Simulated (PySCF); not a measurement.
C3H9NSi, SMILES [SiH3][C@H]1CCN1.

The structure is a stationary point at PBE0-D3(BJ)/def2-SVP. The structure was generated by enumeration; whether it is a known compound was not checked.

Two levels are set side by side: PBE/def2-TZVP (PySCF) and ωB97X/def2-TZVP (PySCF). Same geometry, gas phase. Differences are taken from unrounded values.

```json
[
 {"quantity": "orbital gap (eV)", "ωB97X": "11.56"},
 {"quantity": "highest occupied level (eV)", "ωB97X": "-8.86"},
 {"quantity": "lowest empty level (eV)", "ωB97X": "2.70"},
 {"quantity": "dipole moment (D)", "ωB97X": "1.82"},
 {"quantity": "mean polarisability (bohr³)", "ωB97X": "68.8"}
]
```

Q: What does PBE give, and how far is it from ωB97X? (An estimate is asked for; the answer gives what the named calculation found.)

A: 
```csv
quantity,PBE,PBE minus ωB97X
orbital gap (eV),5.00,-6.56
highest occupied level (eV),-5.09,3.77
lowest empty level (eV),-0.08,-2.78
dipole moment (D),1.78,-0.04
mean polarisability (bohr³),72.9,4.1
```

PBE's occupied levels lie high since its potential decays too fast outside the molecule; exact exchange lowers them and widens the gap. PBE's more diffuse valence density responds more strongly to a field. Differences between two approximate levels are no errors against the true value.

Rough cost on one machine, each run with all the roots and properties that it gave: ωB97X against PBE within a factor of 2.
